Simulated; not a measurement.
Reactions of CH6BClSn (`ClB[CH2][SnH3]`).

Gas-phase electronic energies from the program, PBE0-D4/def2-TZVP geometries. CCSD(T)/CBS is the MP2 limit (def2-TZVPP, def2-QZVPP) plus CCSD(T) − MP2 in def2-TZVPP, frozen cores. This one scheme is used for every species. Elements past krypton have def2 core potentials. For Sn outer-core shells are correlated without core-valence functions, which leaves a few kJ/mol of doubt a bond. One conformer a species, not always the lowest. Close contacts that the SMILES don't draw, and that count in the energies: Cl···B 2.10 Å in `[BH2][SnH2][CH2]Cl`.

Question: Order these by ΔE at CCSD(T)/CBS, lowest first. (An estimate is asked.)
A. `ClB[CH2][SnH3]` + `CNBF` → `FBN[CH2][SnH3]` + `CBCl`
B. `ClB[CH2][SnH3]` + `C[SiH2]N` → `C[SiH2][NH][SnH3]` + `CBCl`
C. `ClB[CH2][SnH3]` + H₂S → `[SH][SnH3]` + `CBCl`
D. `ClB[CH2][SnH3]` + `CCO` → `CC[O][SnH3]` + `CBCl`
E. `ClB[CH2][SnH3]` → `[BH2][SnH2][CH2]Cl`
F. `ClB[CH2][SnH3]` + `O[SiH2][SiH3]` → `[SiH3][SiH2]OBCl` + `[CH3][SnH3]`
G. `ClB[CH2][SnH3]` + `C=O` → `O=CBCl` + `[CH3][SnH3]`

Answer: F (-25.2 kcal/mol), C (-11.9 kcal/mol), D (-2.0 kcal/mol), B (+0.2 kcal/mol), A (+8.8 kcal/mol), G (+11.3 kcal/mol), E (+49.5 kcal/mol).

Largest T1 diagnostic: 0.016, for `O=CBCl`.

Wall times of runs on species here (3 to 13 atoms): PBE0-D4/def2-TZVPP single point (16 runs), 0.25 to 6.5 s each; PBE0-D4/def2-TZVP vibrational analysis (13 runs), 2.9 s to 3.5 min each. They ran on 2 to 4 threads of various AMD EPYC, Arm Neoverse and Intel Xeon processors (where recorded). Some hosts were shared, and the program was a development build.
